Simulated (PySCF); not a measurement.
Here is a job for PySCF.
```python
from pyscf import gto, scf
from pyscf.hessian import thermo

mol = gto.M(
    atom='''
O    -0.000000   -0.000000   -2.020839
B    -0.000000   -0.000000   -0.811627
B     0.000000    0.000000    0.811627
O     0.000000    0.000000    2.020839
''',
    basis='3-21g',
    charge=0,
    spin=0,
    verbose=3,
)

mf = scf.RHF(mol)
mf.kernel()
hess = mf.Hessian().kernel()
freq = thermo.harmonic_analysis(mf.mol, hess)
print('frequencies / cm-1', freq['freq_wavenumber'].round(1))
th = thermo.thermo(mf, freq['freq_au'], 298.15, 101325)
thermo.dump_thermo(mf.mol, th)
```

Q: What Mulliken (on the basis functions themselves) charges in atom order does HF/3-21G, frequencies in PySCF give?

A: O1 -0.40, B2 0.40, B3 0.40, O4 -0.40

Q: Predict the number of basis functions from HF/3-21G, frequencies.

A: 36

Q: Predict the harmonic frequencies (imaginary ones negative) from HF/3-21G, frequencies.

A: 263, 263, 607, 607, 658, 2046, 2274 cm⁻¹
